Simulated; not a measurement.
Reactions of C$_{3}$H$_{7}$BO$_{2}$ (`CB(C)OC=O`).

Isolated molecules relaxed with PBE0-D4/def2-TZVP; ΔE leaves out vibrations. CCSD(T)/CBS adds triple-zeta CCSD(T) − MP2 to the extrapolated MP2 energy (def2 sets, frozen cores). This one scheme is used for every species. DFT in def2-TZVPP. Elements past krypton have def2 core potentials. For Se, Te outer-core shells are correlated without core-valence functions, which leaves a few kJ/mol of doubt a bond. Scalar relativity is left out up to krypton. Each species was taken in one conformer, which may not be the lowest. Close contacts that the SMILES don't draw, and that count in the energies: F···Al 2.07 Å in `C[CH]([AlH2])[SiH2]F`; O···Al 2.06 Å in `C[CH]([AlH2])OC=O`.

```csv
reaction,CCSD(T)/CBS(def2) (kJ/mol)
`CB(C)OC=O` + `C1=CCCC1` → `CC1=CCCC1` + `CBOC=O`,33
`CB(C)OC=O` + `CCCCl` → `CB(C)CCl` + `CCOC=O`,143
`CB(C)OC=O` + `C[SiH2]N[SiH3]` → `C[SiH2]N(C)[SiH3]` + `CBOC=O`,91
`CB(C)OC=O` + H₂Te → `O=C[TeH]` + `CB(C)O`,4
`CB(C)OC=O` + `BCC#C` → `BCB(C)C` + `C#COC=O`,191
`CB(C)OC=O` + `C[CH]([AlH2])[SiH2]F` → `CB(C)[SiH2]F` + `C[CH]([AlH2])OC=O`,?
`CB(C)OC=O` + acetylene → `C#CB(C)C` + `O=CO`,54
`CB(C)OC=O` + H₂Se → `CB(C)[SeH]` + `O=CO`,?
`CB(C)OC=O` + CH₄ → `CBC` + `COC=O`,203
`CB(C)OC=O` + `O[SiH2]N[SiH2]Cl` → `CN([SiH2]O)[SiH2]Cl` + `CBOC=O`,?
```

Task: Fill in the missing values. (Best estimate.)

Result: The calculation gave: `CB(C)OC=O` + `C[CH]([AlH2])[SiH2]F` → `CB(C)[SiH2]F` + `C[CH]([AlH2])OC=O`: +241.8 kJ/mol; `CB(C)OC=O` + H₂Se → `CB(C)[SeH]` + `O=CO`: +21.5 kJ/mol; `CB(C)OC=O` + `O[SiH2]N[SiH2]Cl` → `CN([SiH2]O)[SiH2]Cl` + `CBOC=O`: +95.7 kJ/mol.

Largest T1 diagnostic: 0.016, for `O=C[TeH]`.

Wall times of runs on species here (3 to 16 atoms): PBE0-D4/def2-TZVPP single point (28 runs), 0.25 to 11 s each on 2 to 4 threads, plus one NVIDIA H100 GPU for 3 of the runs; PBE0-D4/def2-TZVP vibrational analysis (21 runs), 1.5 s to 3.8 min each on 2 to 4 threads, plus one NVIDIA H100 GPU for 2 of the runs. They ran on various AMD EPYC, Arm Neoverse and Intel Xeon processors (where recorded). Some hosts and some GPUs were shared with other jobs. The program was a development build.
